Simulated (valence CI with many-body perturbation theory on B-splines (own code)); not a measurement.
## Db90+: electric-dipole lines

Method: relativistic CI+MBPT: five valence electrons over a frozen Dirac-Fock core [Ne], a basis of 9 s, 9 p, 8 d, 6 f, 3 g, 1 h functions for each j, with the one-electron correlation potential Σ1, the two-electron term Σ2, the three-electron term Σ3, Breit, model QED; selected CI, second order for the rest (own B-spline code, finite nucleus).

The last digits are not significant, and no measured levels were compared; by estimate large intervals hold to a few tenths of a per cent, small ones and those within an open d or f shell to about a per cent. Among the levels kept, up to 630 cm⁻¹ of a level comes from second order outside the variational space, and about a tenth of that is noise between levels of different J, which matters for small intervals.

Lines 51 to 100 of 225 in falling wavelength, among levels below 26954 × 10³ cm⁻¹, chosen from the strongest by gf and those to the six lowest levels. Wavelengths and rates use the calculated energies. Electric multipoles are in the length gauge, E1 and E2 with the static RPA response of the core. Weak lines are less certain than strong ones. Lines between different terms over intervals too small for the method are left out, as are lines whose strength nearly cancels. The highest levels of a list are the least certain.

Levels are named by their leading jj configuration (3d3/2^4 stands for four electrons in 3d with j = 3/2), which in mixed levels can hold well under half, so a name can repeat and another be missing. Letters in brackets count levels of one name in rising energy.

| λ vac (Å) | Upper | Lower | A (s⁻¹) | S (a.u.) |
| --- | --- | --- | --- | --- |
| 35.73 | (3s^2 3p1/2 3d3/2^2) J=5/2 | (3s^2 3p1/2 3p3/2 3d3/2) J=3/2 [b] | 1.43e+10 | 1.93e-03 |
| 35.66 | (3s 3p1/2^2 3p3/2 3d3/2) J=3/2 [b] | (3s^2 3p1/2 3p3/2 3d3/2) J=1/2 [b] | 4.89e+10 | 4.38e-03 |
| 35.53 | (3s^2 3p1/2 3d3/2 3d5/2) J=9/2 | (3s^2 3p1/2 3p3/2 3d5/2) J=7/2 [b] | 6.64e+09 | 1.47e-03 |
| 35.49 | (3s^2 3p1/2 3d3/2 3d5/2) J=5/2 [b] | (3s^2 3p1/2 3p3/2 3d5/2) J=5/2 [b] | 9.46e+09 | 1.25e-03 |
| 35.47 | (3s 3p1/2^2 3d3/2^2) J=5/2 | (3s^2 3p1/2 3d3/2^2) J=5/2 | 4.60e+10 | 6.08e-03 |
| 35.31 | (3s 3p1/2^2 3d3/2^2) J=5/2 | (3s 3p1/2^2 3p3/2 3d3/2) J=3/2 [b] | 5.49e+10 | 7.17e-03 |
| 35.25 | (3s^2 3p1/2 3p3/2 3d3/2) J=3/2 [b] | (3s^2 3p1/2 3p3/2^2) J=5/2 | 8.92e+10 | 7.71e-03 |
| 35.11 | (3s 3p1/2^2 3p3/2 3d5/2) J=7/2 [a] | (3s^2 3p1/2 3p3/2 3d5/2) J=7/2 [a] | 1.30e+10 | 2.22e-03 |
| 35.03 | (3s 3p1/2^2 3p3/2 3d5/2) J=7/2 [b] | (3s^2 3p1/2 3p3/2 3d5/2) J=9/2 | 9.53e+10 | 1.62e-02 |
| 34.88 | (3s^2 3p1/2 3p3/2 3d3/2) J=5/2 [a] | (3s^2 3p1/2 3p3/2^2) J=3/2 | 2.01e+09 | 2.52e-04 |
| 34.76 | (3s^2 3p1/2 3p3/2 3d3/2) J=7/2 | (3s^2 3p1/2 3p3/2^2) J=5/2 | 6.70e+09 | 1.11e-03 |
| 34.72 | (3s^2 3p1/2 3p3/2 3d3/2) J=1/2 [a] | (3s^2 3p1/2 3p3/2^2) J=3/2 | 8.59e+08 | 3.55e-05 |
| 34.69 | (3s 3p1/2^2 3p3/2 3d3/2) J=3/2 [b] | (3s^2 3p1/2 3p3/2 3d3/2) J=5/2 [a] | 5.75e+10 | 4.73e-03 |
| 34.53 | (3s^2 3p1/2 3d3/2^2) J=5/2 | (3s^2 3p1/2 3p3/2 3d3/2) J=5/2 [a] | 1.08e+10 | 1.32e-03 |
| 34.40 | (3s 3p1/2^2 3p3/2 3d3/2) J=3/2 [a] | (3s 3p1/2^2 3p3/2^2) J=5/2 | 4.36e+10 | 3.50e-03 |
| 34.14 | (3s^2 3p1/2^2 3d3/2) J=3/2 | (3s^2 3p1/2^2 3p3/2) J=3/2 | 2.95e+10 | 2.32e-03 |
| 34.13 | (3s^2 3p1/2 3d3/2 3d5/2) J=5/2 [a] | (3s^2 3p1/2 3p3/2 3d5/2) J=3/2 [a] | 1.49e+10 | 1.75e-03 |
| 33.95 | (3s^2 3p1/2 3p3/2 3d3/2) J=1/2 [b] | (3s^2 3p1/2 3p3/2^2) J=3/2 | 1.49e+10 | 5.75e-04 |
| 33.92 | (3s 3p1/2^2 3d3/2^2) J=1/2 | (3s 3p1/2^2 3p3/2 3d3/2) J=1/2 [b] | 8.30e+10 | 3.20e-03 |
| 33.86 | (3s 3p1/2^2 3p3/2 3d3/2) J=1/2 [b] | (3s^2 3p1/2 3p3/2 3d3/2) J=3/2 [b] | 1.49e+11 | 5.72e-03 |
| 33.74 | (3s^2 3p1/2 3p3/2 3d3/2) J=3/2 [b] | (3s^2 3p1/2 3p3/2^2) J=3/2 | 9.73e+08 | 7.38e-05 |
| 33.67 | (3s^2 3p1/2 3d3/2^2) J=1/2 | (3s^2 3p1/2 3p3/2 3d3/2) J=1/2 [c] | 4.54e+10 | 1.71e-03 |
| 33.65 | (3s 3p1/2^2 3p3/2 3d3/2) J=3/2 [b] | (3s^2 3p1/2 3p3/2 3d3/2) J=3/2 [a] | 1.54e+10 | 1.16e-03 |
| 33.51 | (3s 3p1/2^2 3p3/2 3d5/2) J=3/2 [b] | (3s^2 3p1/2 3p3/2 3d5/2) J=5/2 [a] | 2.24e+10 | 1.67e-03 |
| 33.34 | (3s 3p1/2^2 3p3/2 3d5/2) J=7/2 [b] | (3s^2 3p1/2 3p3/2 3d5/2) J=7/2 [a] | 4.21e+10 | 6.16e-03 |
| 33.29 | (3s 3p1/2^2 3d3/2^2) J=3/2 | (3s 3p1/2^2 3p3/2 3d3/2) J=3/2 [a] | 3.60e+10 | 2.62e-03 |
| 33.20 | (3s 3p1/2^2 3d3/2^2) J=5/2 | (3s 3p1/2^2 3p3/2 3d3/2) J=7/2 | 2.20e+10 | 2.39e-03 |
| 33.09 | (3s^2 3p1/2 3d3/2 3d5/2) J=3/2 [a] | (3s^2 3p1/2 3p3/2 3d5/2) J=5/2 [a] | 1.59e+10 | 1.14e-03 |
| 32.97 | (3s 3p1/2^2 3p3/2 3d3/2) J=7/2 | (3s 3p1/2^2 3p3/2^2) J=5/2 | 1.59e+10 | 2.24e-03 |
| 32.14 | (3s 3p1/2^2 3p3/2 3d3/2) J=5/2 [b] | (3s^2 3p1/2 3p3/2 3d3/2) J=7/2 | 4.26e+10 | 4.18e-03 |
| 32.11 | (3s 3p1/2^2 3d3/2^2) J=1/2 | (3s 3p1/2^2 3p3/2 3d3/2) J=3/2 [b] | 3.37e+10 | 1.10e-03 |
| 32.02 | (3s^2 3p1/2 3d3/2 3d5/2) J=7/2 [a] | (3s^2 3p1/2 3p3/2 3d5/2) J=7/2 [a] | 1.02e+10 | 1.32e-03 |
| 31.94 | (3s^2 3p1/2 3d3/2 3d5/2) J=9/2 | (3s^2 3p1/2 3p3/2 3d5/2) J=9/2 | 3.44e+10 | 5.54e-03 |
| 31.67 | (3s 3p1/2^2 3d3/2^2) J=5/2 | (3s 3p1/2^2 3p3/2 3d3/2) J=5/2 [a] | 1.66e+10 | 1.56e-03 |
| 30.79 | (3s 3p1/2^2 3p3/2 3d3/2) J=5/2 [b] | (3s^2 3p1/2 3p3/2 3d3/2) J=5/2 [a] | 1.57e+10 | 1.36e-03 |
| 30.78 | (3s^2 3p1/2 3d3/2^2) J=3/2 | (3s^2 3p1/2 3p3/2 3d3/2) J=5/2 [b] | 2.67e+10 | 1.54e-03 |
| 30.24 | (3s^2 3p1/2 3p3/2 3d3/2) J=1/2 [c] | (3s^2 3p1/2 3p3/2^2) J=1/2 | 9.75e+09 | 2.66e-04 |
| 30.18 | (3s^2 3p1/2 3p3/2 3d3/2) J=5/2 [b] | (3s^2 3p1/2 3p3/2^2) J=5/2 | 8.73e+09 | 7.11e-04 |
| 29.67 | (3s^2 3p1/2 3p3/2 3d3/2) J=3/2 [c] | (3s^2 3p1/2 3p3/2^2) J=1/2 | 3.82e+09 | 1.97e-04 |
| 29.61 | (3s^2 3p1/2 3d3/2 3d5/2) J=5/2 [c] | (3s^2 3p1/2 3p3/2 3d5/2) J=7/2 [b] | 1.55e+10 | 1.19e-03 |
| 29.07 | (3s^2 3p1/2 3p3/2 3d3/2) J=5/2 [b] | (3s^2 3p1/2 3p3/2^2) J=3/2 | 1.98e+09 | 1.44e-04 |
| 27.97 | (3s^2 3p1/2 3p3/2 3d3/2) J=3/2 [c] | (3s^2 3p1/2 3p3/2^2) J=5/2 | 1.91e+10 | 8.24e-04 |
| 27.49 | (3s^2 3p1/2 3p3/2 3d3/2) J=1/2 [c] | (3s^2 3p1/2 3p3/2^2) J=3/2 | 2.04e+10 | 4.18e-04 |
| 27.01 | (3s^2 3p1/2 3p3/2 3d3/2) J=3/2 [c] | (3s^2 3p1/2 3p3/2^2) J=3/2 | 2.35e+09 | 9.12e-05 |
| 27.00 | (3s^2 3p1/2 3d3/2 3d5/2) J=7/2 [b] | (3s^2 3p1/2 3p3/2 3d5/2) J=9/2 | 1.32e+10 | 1.03e-03 |
| 18.69 | (3s 3p1/2^2 3p3/2 3d5/2) J=3/2 [a] | (3s^2 3p1/2 3p3/2 3d3/2) J=3/2 [c] | 1.27e+11 | 1.63e-03 |
| 18.46 | (3s 3p1/2^2 3p3/2 3d5/2) J=3/2 [a] | (3s^2 3p1/2 3p3/2 3d3/2) J=1/2 [c] | 7.05e+10 | 8.76e-04 |
| 18.01 | (3s 3p1/2^2 3p3/2 3d5/2) J=7/2 [a] | (3s^2 3p1/2 3p3/2 3d3/2) J=5/2 [b] | 7.89e+10 | 1.82e-03 |
| 17.64 | (3s^2 3p1/2 3d3/2 3d5/2) J=5/2 [b] | (3s^2 3p1/2 3p3/2 3d3/2) J=3/2 [c] | 7.45e+10 | 1.21e-03 |
| 17.58 | (3s 3p1/2^2 3p3/2 3d5/2) J=1/2 | (3s^2 3p1/2 3p3/2 3d3/2) J=1/2 [c] | 1.94e+11 | 1.04e-03 |

Time and hardware: the run behind this needed 2.6 min of wall time on one thread of Intel Xeon Platinum 8488C (Sapphire Rapids). The host was shared with other jobs, which can slow a run.
